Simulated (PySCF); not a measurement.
Method: ωB97X-D3(BJ)/def2-TZVP // B3LYP-D3(BJ)/def2-TZVP run with PySCF. Isolated molecules, 0 K electronic values unless said otherwise. One relaxed conformer stands for a flexible species; it need not be the lowest. 

Reference species (SMILES): `C(BB)N` (neutral, multiplicity 1).

The S1 oscillator strength is 0.001. The HOMO–LUMO gap is 9.57 eV and the HOMO is -9.12 eV.

Changed species: `BCNB`.

Q: Give the shifts of the S1 oscillator strength, HOMO–LUMO gap and HOMO.

A: the S1 oscillator strength hardly moves; the HOMO–LUMO gap increases by 1.23 eV, to 10.80 eV; the HOMO decreases by 1.12 eV, to -10.24 eV.
